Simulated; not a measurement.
TiCp2(CN)2 (C₁₂H₁₀N₂Ti), relaxed as a singlet with RKS PBE-D4/def2-SVP, starting from the GFN2-xTB geometry. Force threshold 0.03 eV/Å.

Start:

```csv
atom,x (Å),y (Å),z (Å)
Ti1,0.238,0.097,-0.211
C2,-1.609,-1.346,-0.050
C3,-0.549,-2.073,-0.624
C4,-0.261,-1.501,-1.886
C5,-1.128,-0.402,-2.073
C6,-1.946,-0.292,-0.924
H7,-2.149,-1.620,0.846
H8,-0.124,-2.994,-0.242
H9,0.420,-1.903,-2.627
H10,-1.233,0.172,-2.987
H11,-2.789,0.381,-0.818
C12,-0.723,0.846,1.772
C13,0.042,1.921,1.279
C14,1.401,1.534,1.299
C15,1.473,0.217,1.804
C16,0.159,-0.211,2.088
H17,-1.781,0.883,2.004
H18,-0.327,2.914,1.045
H19,2.246,2.167,1.054
H20,2.384,-0.317,2.048
H21,-0.102,-1.125,2.609
C22,2.069,-0.587,-0.755
N23,3.104,-1.005,-1.034
C24,0.522,1.664,-1.469
N25,0.661,2.582,-2.148
```

```csv
step,energy (eV),largest force component (eV/Å),SCF passes
1,-38663.8424,2.651,40
2,-38664.2306,0.666,31
3,-38664.2828,0.154,24
4,-38664.2875,0.041,25
5,-38664.2883,0.038,25
6,-38664.2884,0.070,26
7,-38664.2887,0.040,26
8,-38664.2891,0.005,25
9,-38664.2896,0.059,24
10,-38664.2900,0.097,24
11,-38664.2905,0.141,23
12,-38664.2911,0.107,25
13,-38664.2919,0.053,25
14,-38664.2923,0.059,24
15,-38664.2925,0.087,23
16,-38664.2927,0.047,26
17,-38664.2927,0.011,26
```

Force components are those of the run's own axes.

End:

```
atom    x (Å)    y (Å)    z (Å)
 Ti1   0.2398   0.0644  -0.1812
  C2  -1.5576  -1.4573  -0.0539
  C3  -0.5273  -2.1056  -0.7852
  C4  -0.3189  -1.3764  -1.9962
  C5  -1.2305  -0.2849  -2.0177
  C6  -1.9819  -0.3155  -0.8052
  H7  -1.9576  -1.7761   0.9157
  H8   0.0403  -2.9881  -0.4665
  H9   0.4386  -1.6001  -2.7562
 H10  -1.3242   0.4592  -2.8153
 H11  -2.7655   0.3962  -0.5186
 C12  -0.7719   0.8653   1.7902
 C13  -0.0493   1.9551   1.2362
 C14   1.3390   1.6195   1.2547
 C15   1.4746   0.3280   1.8353
 C16   0.1688  -0.1539   2.1455
 H17  -1.8587   0.8151   1.9248
 H18  -0.4768   2.8785   0.8281
 H19   2.1524   2.2352   0.8537
 H20   2.4151  -0.2095   1.9949
 H21  -0.0649  -1.1224   2.6037
 C22   2.0648  -0.9153  -0.5018
 N23   3.0860  -1.4710  -0.7101
 C24   0.6140   1.6338  -1.5189
 N25   0.8518   2.5257  -2.2558
```

By distances, no bond broke or formed. The bond that changes most is Ti1–C22, from 2.03 to 2.10 Å (atoms count from 1).

The force fell under the threshold at step 8, but the optimiser went on and released 0.004 eV more. No frequencies were taken in this run, so the end may be a saddle point.

Hardware: 2 threads of AMD EPYC 7R13 on a shared host and a share (18 GiB) of an NVIDIA H100 80GB HBM3. Wall time 71 s, peak host memory 0.95 GiB.
